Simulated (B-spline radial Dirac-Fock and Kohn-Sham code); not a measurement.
**How the binding energies of Md⁸⁹⁺ add up**

System: Md⁸⁹⁺, [Ne] 3s2; nuclear rms radius 5.8921 fm (A = 258).

Level of theory: relaxed Dirac-Fock hole states (ΔSCF) with Breit and QED corrections and a finite nucleus; a radial atomic solver. Correlation and solid-state effects are left out. Energies are counted from the vacuum level.

All terms are in eV, carry their sign (relaxation lowers the binding energy) and add up to the binding energy; ⟨r⟩ is the mean radius of the orbital in the initial state.

```tsv
subshell	−ε (Koopmans)	relaxation	Breit	self-energy	vacuum polarisation	binding energy	⟨r⟩ (bohr)
K (1s)	156326.6	-34.72	-642.81	-507.31	146.65	155288.4	0.012
L1 (2s)	37735.2	-4.88	-80.72	-91.57	25.89	37584.0	0.048
L2 (2p1/2)	36900.4	-8.19	-137.37	-13.90	4.48	36745.4	0.038
L3 (2p3/2)	30568.4	-4.51	-62.37	-9.67	-0.57	30491.3	0.049
M1 (3s)	15269.2	-0.33	-21.04	-24.88	7.08	15230.0	0.119
```

For the deepest level, K (1s), the Breit terms make up -0.414 % of the binding energy, QED -0.232 % and orbital relaxation -0.022 %.

Spin-orbit splittings: 2p 6254.1 eV.

Going to the tabulated ground configuration of the next ion removes an electron from M1 (3s), computed at 15230.0 eV. NIST lists 15200 ± 300 eV as the ionisation energy of this species (theoretical), -30.04 eV from the computed value, within the stated uncertainty.
